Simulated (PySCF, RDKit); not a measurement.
Conformational energy of CH5ClSi, SMILES [SiH3]CCl. Scanned: dihedral H4–Si1–C2–Cl3; all other coordinates were relaxed at B3LYP-D3(BJ)/def2-SVP. Heavy atoms are numbered in the order of the SMILES [SiH3]CCl, hydrogens after them in the order of the atoms that carry them; the mirror image has the same energies with the sign of each dihedral reversed.

- RHF/3-21G = PySCF with restricted Hartree-Fock/3-21G // B3LYP-D3(BJ)/def2-SVP
- MMFF94 // B3LYP-D3(BJ)/def2-SVP (RDKit)
- RMP2/3-21G = restricted MP2 (frozen core)/3-21G // B3LYP-D3(BJ)/def2-SVP in PySCF 2.14.0

Energies in kJ/mol, each method relative to its own lowest point.

| φ / ° | RHF/3-21G | MMFF94 | RMP2/3-21G |
|---|---|---|---|
| 0 | 8.67 | … | 9.04 |
| 10 | 8.12 | 9.57 | 8.45 |
| 20 | 6.65 | 7.50 | 6.87 |
| 30 | 4.53 | 4.87 | 4.64 |
| 40 | 2.34 | 2.39 | 2.36 |
| 50 | 0.66 | 0.67 | 0.65 |
| 60 | 0.00 | 0.00 | 0.00 |
| 70 | 0.54 | 0.51 | 0.58 |
| 80 | 2.11 | 2.12 | 2.21 |
| 90 | 4.26 | 4.55 | 4.45 |
| 100 | 6.39 | 7.23 | 6.67 |
| 110 | 8.01 | 9.41 | 8.36 |

Problem. Complete the blanks.

Solution. 
- 0, MMFF94: 10.33

MMFF94 has few fitted parameters for silicon.
